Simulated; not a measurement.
Ionisation ladder of astatine, from At I to At XXII. Each ion is in the ground configuration listed by NIST, and IE = E(next ion) - E(this ion). Method: non-relativistic Kohn-Sham, PBE, spin-polarised, spherical densities, point nucleus; open shells are filled with parallel spins first (spin-orbit coupling, left out, can overturn this in heavy ions); relativity is left out, which matters for an element this heavy; computed with a radial shooting solver on a logarithmic mesh with Libxc functionals.

species            configuration  E (hartree)  IE, Delta-SCF (eV)  IE, NIST (eV)       kind  error (eV)
At I                    [Hg] 6p5  -21270.6629              10.033          9.318       exp.      +0.716
At II                   [Hg] 6p4  -21270.2941              17.519          17.88  semi-emp.      -0.361
At III                  [Hg] 6p3  -21269.6503              28.128          26.58  semi-emp.      +1.548
At IV                   [Hg] 6p2  -21268.6166              37.131         39.650  semi-emp.      -2.519
At V                    [Hg] 6p1  -21267.2521              46.403         50.390  semi-emp.      -3.987
At VI                       [Hg]  -21265.5468              67.202             72     theory      -4.798
At VII        [Xe] 4f14 5d10 6s1  -21263.0772              79.299             85     theory      -5.801
At VIII           [Xe] 4f14 5d10  -21260.1631              134.75            130     theory        +4.7
At IX              [Xe] 4f14 5d9  -21255.2110              154.39            149     theory        +5.4
At X               [Xe] 4f14 5d8  -21249.5373              174.52            169     theory        +5.5
At XI              [Xe] 4f14 5d7  -21243.1237              195.09            192     theory        +3.0
At XII             [Xe] 4f14 5d6  -21235.9544              216.03            212     theory        +4.0
At XIII            [Xe] 4f14 5d5  -21228.0154              243.52            236     theory        +7.5
At XIV             [Xe] 4f14 5d4  -21219.0660              265.95            263     theory        +2.9
At XV              [Xe] 4f14 5d3  -21209.2926              288.75            287     theory        +1.7
At XVI             [Xe] 4f14 5d2  -21198.6813              311.88            311     theory        +0.9
At XVII            [Xe] 4f14 5d1  -21187.2199              335.30            335     theory        +0.3
At XVIII               [Xe] 4f14  -21174.8979              435.21            452     theory       -16.8
At XIX    [Kr] 4d10 4f14 5s2 5p5  -21158.9043              460.80            481     theory       -20.2
At XX     [Kr] 4d10 4f14 5s2 5p4  -21141.9701              486.42            510     theory       -23.6
At XXI    [Kr] 4d10 4f14 5s2 5p3  -21124.0944              518.85            540     theory       -21.1
At XXII   [Kr] 4d10 4f14 5s2 5p2  -21105.0269              545.48            600     theory       -54.5

Reference values: NIST Atomic Spectra Database (exp. = measured, semi-emp. = semi-empirical, theory = theoretical value adopted there). Errors are taken from the NIST values before rounding. The ionisation energy per charge of the ion left behind rises most, in proportion, at At VIII ([Xe] 4f14 5d10), from 11.328 to 16.844 eV. Against the entries that are not theoretical the mean signed error is -0.6 % and the largest -7.9 %. Relativity is left out here, which matters for elements this heavy. Open shells are spherical and high-spin; term and fine-structure splittings are not resolved.

Timing: 23 timed runs behind this took 0.27 to 5.9 s of wall time each (median 0.3 s), on one thread (processor not recorded).
